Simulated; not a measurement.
The numbers below are computed, except where a source is named.
Mt14+, 95 electrons, occupied as [Hg] 5f14 6p1 (not the ground configuration).

Level of theory: scalar-relativistic Kohn-Sham, PBEsol, spin-polarised, spherical densities, finite nucleus; open shells are filled with parallel spins first (spin-orbit coupling, left out, can overturn this in heavy ions); Fermi nuclear charge, rms radius 6.02 fm (estimated from 0.836 A^(1/3) + 0.57 fm) (a radial shooting solver on a logarithmic mesh with Libxc functionals).

Energy parts (eV):
part                       energy
total                 -1184274.71
kinetic                1531877.93
electron-nucleus      -3101499.01
Hartree                 402465.81
exchange-correlation    -17119.44

Orbitals (lengths in bohr, moments of r in powers of bohr; <r^-3> diverges for s and p1/2):
1s up: occ. 1; eigenvalue (eV) -178662.7
1s down: occ. 1; eigenvalue (eV) -178662.6
2s up: occ. 1; eigenvalue (eV) -36077.25
2s down: occ. 1; eigenvalue (eV) -36077.19
2p up: occ. 3; eigenvalue (eV) -27696.13; <r^-3> 101800
2p down: occ. 3; eigenvalue (eV) -27696.05; <r^-3> 101800
3s up: occ. 1; eigenvalue (eV) -9766.287
3s down: occ. 1; eigenvalue (eV) -9766.230
3p up: occ. 3; eigenvalue (eV) -7520.379; <r^-3> 26470
3p down: occ. 3; eigenvalue (eV) -7520.320; <r^-3> 26470
3d up: occ. 5; eigenvalue (eV) -6073.914; <r^-3> 2421
3d down: occ. 5; eigenvalue (eV) -6073.857; <r^-3> 2421
4s up: occ. 1; eigenvalue (eV) -2912.461
4s down: occ. 1; eigenvalue (eV) -2912.374
4p up: occ. 3; eigenvalue (eV) -2184.554; <r^-3> 7589
4p down: occ. 3; eigenvalue (eV) -2184.463; <r^-3> 7590
4d up: occ. 5; eigenvalue (eV) -1633.668; <r^-3> 652.0
4d down: occ. 5; eigenvalue (eV) -1633.572; <r^-3> 652.1
4f up: occ. 7; eigenvalue (eV) -1110.259; <r^-3> 152.8
4f down: occ. 7; eigenvalue (eV) -1110.169; <r^-3> 152.8
5s up: occ. 1; eigenvalue (eV) -906.8488
5s down: occ. 1; eigenvalue (eV) -906.6732
5p up: occ. 3; eigenvalue (eV) -665.8221; <r^-3> 2130
5p down: occ. 3; eigenvalue (eV) -665.6483; <r^-3> 2130
5d up: occ. 5; eigenvalue (eV) -467.2356; <r^-3> 160.7
5d down: occ. 5; eigenvalue (eV) -466.9787; <r^-3> 160.9
6s up: occ. 1; eigenvalue (eV) -338.9792
6s down: occ. 1; eigenvalue (eV) -337.8096
5f up: occ. 7; eigenvalue (eV) -282.9274; <r^-3> 27.43
5f down: occ. 7; eigenvalue (eV) -282.4012; <r^-3> 27.58
6p up: occ. 1; eigenvalue (eV) -267.2561; <r^-3> 529.6
6p down: occ. 0; eigenvalue (eV) -265.7806; <r^-3> 531.6

The highest occupied level is 6p up at -267.26 eV. Summed over all electrons, <r^2> = 21.90 bohr^2, which gives a Langevin (diamagnetic) susceptibility term of -17.3 x 10^-6 cm^3/mol. The density falls to 0.001 e/bohr^3 at r = 2.13 bohr. The spin density at the nucleus is -77.43 e/bohr^3 (1s -11.48, 2s 4.38, 3s 4.25, 4s 0.91, 5s 3.50, 6s -78.99). Spin moment in Bohr magnetons: 1. The electron density at the nucleus is 3.07e+07 e/bohr^3 (large components only).

Run time: the calculation behind this needed 0.43 s of wall time on one thread (processor not recorded).
